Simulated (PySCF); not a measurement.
## How methods differ on the excitation energy of At⁺

At⁺ [Xe] 4f14 5d10 6s2 6p4 (3P) → At⁺ [Xe] 4f14 5d10 6s1 6p5 (3P), as a difference of total energies. All numbers are calculated (PySCF 2.14, scalar relativity through the core potential, in aug-cc-pwCVTZ-PP with ECP60MDF (8s7p6d4f1g, 96 functions)). Correlated levels: valence: 5s2 5p6 5d10 frozen; valence and next inner shell: nothing frozen outside the core potential. The calculations carry no spin-orbit coupling.

```tsv
method	excitation energy (eV)
UHF	14.270
LDA	13.482
PBE	13.368
PBE0	13.640
r2SCAN	13.543
wB97X-V	13.791
LC-wPBE	13.971
M06-L	13.412
M06	13.518
MP2 (valence)	13.386
SCS-MP2 (valence)	13.256
MP2 (valence and next inner shell)	13.329
SCS-MP2 (valence and next inner shell)	13.186
```

Question: How much does correlation contribute at MP2 (valence and next inner shell)?

Answer: 13.329 − (14.270) = -0.941 eV, measured against UHF.

Spin-orbit coupling is strong in these open shells (close to jj coupling). The scalar numbers leave it out and a first-order estimate fails, so it can dominate the gap to the real levels.
